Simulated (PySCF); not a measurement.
Isomers of C7H11NSi2, one GFN2-xTB conformer each. Single-point energies are computed at PBE0/pcSseg-1 (PySCF, gas phase, no added dispersion term), electronic only.

```csv
SMILES,GFN2-xTB relative energy (kJ/mol)
C#C[SiH2]C#C[SiH2][C@@H]1C[C@@H]1N,410.8
C#C[Si@H](C[SiH3])n1cccc1,93.5
C=C[SiH2]C#C[Si@H](C#N)CC,370.2
C#CCC(=C)[SiH2]N[SiH2]C#C,284.7
C=CCCC#C[SiH2][SiH2]C#N,327.1
c1ccc([SiH]2C[SiH2]C2)nc1,87.8
[SiH3]N([SiH3])c1cccc2c1C2,0.0
```

Conformers: `[CH:1]#[C:2][SiH2:3][C:4]#[C:5][SiH2:6][C@@H:7]1[CH2:8][C@@H:9]1[NH2:10]` with C5–Si6–C7–C8 117°, C8–C9–N10–H -31° and -150°; `[CH:1]#[C:2][Si@H:3]([CH2:4][SiH3:5])[n:6]1[cH:7][cH:8][cH:9][cH:10]1` with C2–Si3–C4–Si5 -168°, C2–Si3–N6–C7 51°; `[CH2:1]=[CH:2][SiH2:3][C:4]#[C:5][Si@H:6]([C:7]#[N:8])[CH2:9][CH3:10]` with C1–C2–Si3–C4 117°, C5–Si6–C9–C10 59°; `[CH:1]#[C:2][CH2:3][C:4](=[CH2:5])[SiH2:6][NH:7][SiH2:8][C:9]#[CH:10]` with C2–C3–C4–C5 112°, C3–C4–Si6–N7 150°, C4–Si6–N7–Si8 169°, Si6–N7–Si8–C9 180°; `[CH2:1]=[CH:2][CH2:3][CH2:4][C:5]#[C:6][SiH2:7][SiH2:8][C:9]#[N:10]` with C1–C2–C3–C4 113°, C2–C3–C4–C5 -61°, C6–Si7–Si8–C9 -59°; `[cH:1]1[cH:2][cH:3][c:4]([SiH:5]2[CH2:6][SiH2:7][CH2:8]2)[n:9][cH:10]1` with C3–C4–Si5–C6 49°.

Problem. What does PBE0/pcSseg-1 give for the same structures?

Solution. 
| SMILES | PBE0/pcSseg-1 E (Eh) | PBE0/pcSseg-1 (kJ/mol) | GFN2-xTB (kJ/mol) | point group |
| --- | --- | --- | --- | --- |
| c1ccc([SiH]2C[SiH2]C2)nc1 | -906.40462 | 0.0 | 87.8 | – |
| C#C[Si@H](C[SiH3])n1cccc1 | -906.35993 | 117.3 | 93.5 | C1 |
| [SiH3]N([SiH3])c1cccc2c1C2 | -906.33182 | 191.1 | 0.0 | near Cs |
| C=C[SiH2]C#C[Si@H](C#N)CC | -906.33096 | 193.4 | 370.2 | C1 |
| C=CCCC#C[SiH2][SiH2]C#N | -906.30884 | 251.4 | 327.1 | C1 |
| C#CCC(=C)[SiH2]N[SiH2]C#C | -906.28075 | 325.2 | 284.7 | C1 |
| C#C[SiH2]C#C[SiH2][C@@H]1C[C@@H]1N | -906.25543 | 391.7 | 410.8 | C1 |

GFN2-xTB puts [SiH3]N([SiH3])c1cccc2c1C2 lowest instead; measured from each level's own lowest isomer, the values differ by up to 191.1 kJ/mol ([SiH3]N([SiH3])c1cccc2c1C2: 0.0 against 191.1). As drawn, the lowest has an aromatic ring and a four-membered ring, which the highest lacks; the highest has a three-membered ring, a C≡C bond and an N–H bond, which the lowest lacks. Neighbours about 10 kJ/mol apart or less ([SiH3]N([SiH3])c1cccc2c1C2 and C=C[SiH2]C#C[Si@H](C#N)CC) can change places with a better method, another conformer or zero-point energy.

Problem. Which frontier levels, dipoles and rotational constants go with these structures?

Solution. 
```
                            SMILES  HOMO (eV, PBE0/pcSseg-1)  LUMO (eV)  dipole (D)        A, B, C (MHz)
         c1ccc([SiH]2C[SiH2]C2)nc1                     -7.04      -1.04        1.99   2464, 553.4, 504.4
         C#C[Si@H](C[SiH3])n1cccc1                     -6.18      -0.30        1.95  969.9, 919.0, 544.9
        [SiH3]N([SiH3])c1cccc2c1C2                     -6.35      -0.15        0.47   1609, 798.3, 542.4
         C=C[SiH2]C#C[Si@H](C#N)CC                     -8.21      -1.05        4.24   1396, 395.0, 368.4
           C=CCCC#C[SiH2][SiH2]C#N                     -7.56      -0.65        3.44   1155, 622.4, 467.6
         C#CCC(=C)[SiH2]N[SiH2]C#C                     -7.38      -0.54        1.19   1845, 392.5, 388.2
C#C[SiH2]C#C[SiH2][C@@H]1C[C@@H]1N                     -6.53      -0.67        0.99   2089, 369.1, 336.9
```

Time and hardware: 7 timed runs behind this (PBE0/pcSseg-1 NMR shielding; inputs of 21 atoms) took 36 s to 2.6 min of wall time each (median 64 s), on one thread of various AMD EPYC and Arm Neoverse processors (where recorded). Some hosts were shared with other jobs.
